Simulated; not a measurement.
A set of 12 reactions (ligand exchange), with CCSD(T)/CBS values in kJ/mol:

```csv
reaction,ΔE
`C[SiH2]C1=C[SiH2]1` + `BN[SiH](C)C` → `BN([SiH2]C)[SiH](C)C` + `C1=C[SiH2]1`,-26.8
`[CH3][In]([SH])[SiH2]O` + H–F → `O[SiH2]F` + `[CH3][InH][SH]`,-129.6
`O[SiH](O)[SiH3]` + `[OH][AlH2]` → `O[SiH](O)[O][AlH2]` + SiH₄,-155.0
`FCNC[SiH3]` + `B[SiH](O)[SiH3]` → `B[SiH]([SiH3])O[SiH3]` + `CNCF`,-118.8
`C=CN[SiH2][AlH2]` + `O[Si](O)(O)O` → `O[Si](O)(O)[O][AlH2]` + `C=CN[SiH3]`,-114.0
`[F][Zr]([F])([F])[SH]` + HCl → `[F][Zr]([F])([F])[Cl]` + H₂S,-69.7
`[CH3][Al-]1([OH])[O]C=CC=[O+]1` + HBr → `[CH3][Al]([OH])[Br]` + `O=C/C=C\O`,81.1
`BB(C)Cl` + `C=C(N)O` → `BOC(=C)N` + `CBCl`,-139.6
`CBB(C)[SiH3]` + `O[SiH](O)Br` → `O[SiH](Br)O[SiH3]` + `CBBC`,-111.4
`C[CH2][In]([F])[F]` + `O[SiH3]` → `[F][In]([F])[O][SiH3]` + `CC`,-31.6
`N[Si]Cl` + `[SiH3]N[SiH3]` → `[SiH3]N([SiH3])[Si]Cl` + NH₃,-3.2
`CC[BH][SnH3]` + `N[SiH3]` → `CCBN[SiH3]` + `[SnH4]`,-138.9
```

Computed with an electronic-structure code on PBE0-D4/def2-TZVP structures; ΔE is electronic, products minus reactants. CBS: MP2 limit from def2 TZ/QZ plus the TZ coupled-cluster correction, frozen cores. This one scheme is used for every species. DFT in def2-TZVPP. B3LYP here is the variant with VWN-RPA as its local correlation; programs differ in this. def2 core potentials past Kr. For Br, In, Sn, Zr outer-core shells are correlated without core-valence functions, which leaves a few kJ/mol of doubt a bond. Scalar relativity is left out up to krypton. Each species was taken in one conformer, which may not be the lowest.

Question: Give the mean, mean absolute and largest difference (level minus CCSD(T)/CBS, kJ/mol) for: B3LYP-D4, ωB97X-V, B2PLYP, PBE, r2SCAN, PBE0, B3LYP, MP2/def2-TZVPP, SCS-MP2/def2-TZVPP, CCSD/def2-TZVPP, HF/def2-QZVPP, MP2/def2-QZVPP, HF/CBS(def2), CCSD/CBS(def2). (Best estimate.)

Answer: Computed: 
| level | mean | mean absolute | largest |
| --- | --- | --- | --- |
| B3LYP-D4 | -0.3 | 3.4 | -8.8 |
| ωB97X-V | 0.6 | 4.1 | -8.2 |
| B2PLYP | -2.7 | 5.6 | -10.9 |
| PBE | 12.2 | 16.0 | 33.7 |
| r2SCAN | 3.6 | 6.0 | 16.2 |
| PBE0 | 8.4 | 10.9 | 25.8 |
| B3LYP | -0.4 | 6.8 | 19.1 |
| MP2/def2-TZVPP | -3.1 | 3.7 | -7.0 |
| SCS-MP2/def2-TZVPP | -6.0 | 6.3 | -16.5 |
| CCSD/def2-TZVPP | -2.5 | 4.2 | -8.5 |
| HF/def2-QZVPP | -15.8 | 23.5 | -53.5 |
| MP2/def2-QZVPP | -3.0 | 3.4 | -6.7 |
| HF/CBS(def2) | -16.0 | 23.7 | -54.0 |
| CCSD/CBS(def2) | -1.6 | 3.4 | -9.8 |

The largest T1 diagnostic in the set is 0.018, for `O=C/C=C\O` (customary mark 0.02).

CCSD(T)/CBS is a level of theory with its own doubt, and the functionals carry their triple-zeta basis error, so these figures describe this set and don't rank the functionals.

Wall times of runs on species here (2 to 21 atoms): PBE0-D4/def2-TZVPP single point (48 runs), 0.15 to 13 s each on 2 to 4 threads, plus one NVIDIA H100 GPU for 3 of the runs; wB97X-V/def2-TZVPP single point (48 runs), 0.4 to 18 s each on 2 to 4 threads, plus one NVIDIA H100 GPU for 3 of the runs; PBE0-D4/def2-TZVP relaxation (48 runs), 0.6 s to 4.5 min each on 2 to 4 threads, plus one NVIDIA H100 GPU for 5 of the runs; PBE0-D4/def2-TZVP vibrational analysis (38 runs), 1.2 s to 6.8 min each on 2 to 4 threads, plus one NVIDIA H100 GPU for 3 of the runs. They ran on various AMD EPYC, Arm Neoverse and Intel Xeon processors (where recorded). Some hosts and some GPUs were shared, so the times are rough. The program was a development build.
